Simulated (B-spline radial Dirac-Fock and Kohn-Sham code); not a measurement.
**What relativity does to the binding energies of Lr⁵⁺**

System: the Lr⁵⁺ ion, configuration 1s2 2s2 2p6 3s2 3p6 3d10 4s2 4p6 4d10 4f14 5s2 5p6 5d10 5f12 6s2 6p6.

Both columns are ΔSCF binding energies of the configuration average from a radial B-spline solver: non-relativistic Hartree-Fock with a point nucleus, and Dirac-Fock with a finite nucleus and the Coulomb interaction alone, averaged over the two j levels with weights 2j+1.

| shell | Hartree-Fock (eV) | Dirac-Fock (eV) | shift (eV) | shift (%) |
| --- | --- | --- | --- | --- |
| 1s | 127755.4 | 154135.1 | +26379.71 | +20.65 |
| 2s | 22876.8 | 30330.6 | +7453.86 | +32.58 |
| 2p | 22191.5 | 24793.5 | +2602.06 | +11.73 |
| 3s | 6090.7 | 8045.7 | +1955.03 | +32.10 |
| 3p | 5748.1 | 6506.3 | +758.12 | +13.19 |
| 3d | 5114.6 | 5084.7 | -29.94 | -0.59 |
| 4s | 1709.9 | 2269.4 | +559.42 | +32.72 |
| 4p | 1544.2 | 1755.3 | +211.13 | +13.67 |
| 4d | 1235.6 | 1224.8 | -10.82 | -0.88 |
| 5s | 446.4 | 596.2 | +149.85 | +33.57 |
| 5p | 375.7 | 426.3 | +50.60 | +13.47 |
| 5d | 248.6 | 241.2 | -7.38 | -2.97 |
| 5f | 94.00 | 80.61 | -13.39 | -14.25 |
| 6s | 112.0 | 142.7 | +30.68 | +27.39 |
| 6p | 87.61 | 95.59 | +7.99 | +9.11 |

Relativity binds 1s, 2s, 2p, 3s, 3p, 4s, 4p, 5s, 5p, 6s, 6p more strongly, among those listed most of all 5s in relative terms, and 3d, 4d, 5d, 5f more weakly, because the contracted s and p shells screen the nucleus better.

Values without a named source are computed, but for edge energies of neutral atoms, which are taken from tables.
